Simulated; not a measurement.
Results at the PBE0-D4/def2-TZVP geometry: size of the dipole moment (B3LYP/def2-TZVPP) 1.40 D; LUMO energy (ωB97M-V/def2-TZVPP) 1.44 eV; HOMO energy (B3LYP/def2-TZVPP) -6.33 eV.

Each molecule was computed in one conformer, which needn't be the lowest.

Which molecule gave them?
A. `C[O][Ta]([OH])([OH])([F])[F]`
B. `[NH2][Ta]([OH])(=[S])[Cl]`
C. `C[N]=[Ta]([NH2])([NH2])[NH2]`
D. `[NH]=[Ta]([NH2])([Cl])[Cl]`

C. The others give `[NH]=[Ta]([NH2])([Cl])[Cl]`: 2.74, 0.54, -7.82; `[NH2][Ta]([OH])(=[S])[Cl]`: 3.41, 0.46, -7.35; `C[O][Ta]([OH])([OH])([F])[F]`: 2.27, 1.08, -8.84.

B3LYP here is the variant with VWN-RPA as its local correlation; programs differ in this.

Wall-clock times of runs on species here: PBE0-D4/def2-TZVP vibrational analysis (2 runs), 1.8 to 1.9 min each. They ran on 4 threads of Arm Neoverse V2. Shared hosts; development build.
